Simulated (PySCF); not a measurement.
Atom-mapped SMILES (the numbers label the heavy atoms): `[CH3:1][C:2](=[O:3])[O:4][C@@:5]1([C:6]#[N:7])[O:8][C@H:9]1[CH3:10]` (H(Xn): hydrogen on atom n).

Level of theory: shieldings: GIAO PBE0/pcSseg-1, PBE0-D3(BJ)/def2-SVP structure, in PySCF (no solvent, equivalent nuclei averaged, single conformer, non-relativistic).

Referencing at the same level of theory: TMS for 13C (σref 184.41) and 1H (σref 31.27); 17O (σref 334.56) against H2O; 15N (σref 265.67) vs NH3.

```tsv
atoms	nucleus	count	Hirshfeld charge	δ (ppm)
H(C1)	1H	3	0.06	2.12
O3	17O	1	-0.24	471.0
H(C10)	1H	3	0.05	1.26
C1	13C	1	-0.11	?
C9	13C	1	0.04	60.4
N7	15N	1	-0.19	?
C6	13C	1	0.07	120.5
C10	13C	1	-0.12	14.4
H(C9)	1H	1	0.06	3.05
C5	13C	1	0.14	?
O8	17O	1	-0.14	?
C2	13C	1	0.23	173.1
O4	17O	1	-0.10	231.7
```

Q: Estimate the values marked ?.

A: 
- C5: 70.2 ppm, epoxide ring carbon; 2 electronegative neighbours deshield it
- C1: 21.6 ppm, methyl carbon α to a carbonyl; the adjacent C=O deshields it moderately
- O8: 87.6 ppm, ether oxygen
- N7: 312.5 ppm, nitrile nitrogen

Shifts are as computed. Against solution values, carbons near 30 ppm lie about +2 ppm off and those near 130 ppm about +5 ppm. Of 1211 compounds with measured shifts, 218 miss one by over three times the rms of a fit or turn the order of signals round; such compounds aren't used in these exercises. Unscaled 17O shifts of doubly bonded oxygen tend to come out too high, by tens of ppm or more. Experimental scales use liquid or dissolved standards, which lie at an offset from isolated NH3 (liquid NH3: subtract about 20 ppm) and H2O (liquid H2O: subtract about 36 ppm). Unscaled 15N shifts of sp2 nitrogen come out 20 to 40 ppm too high even then.

Run time: the PBE0/pcSseg-1 NMR shielding run behind this (17 atoms in its input) took 56 s (wall time) on one thread (processor not recorded).
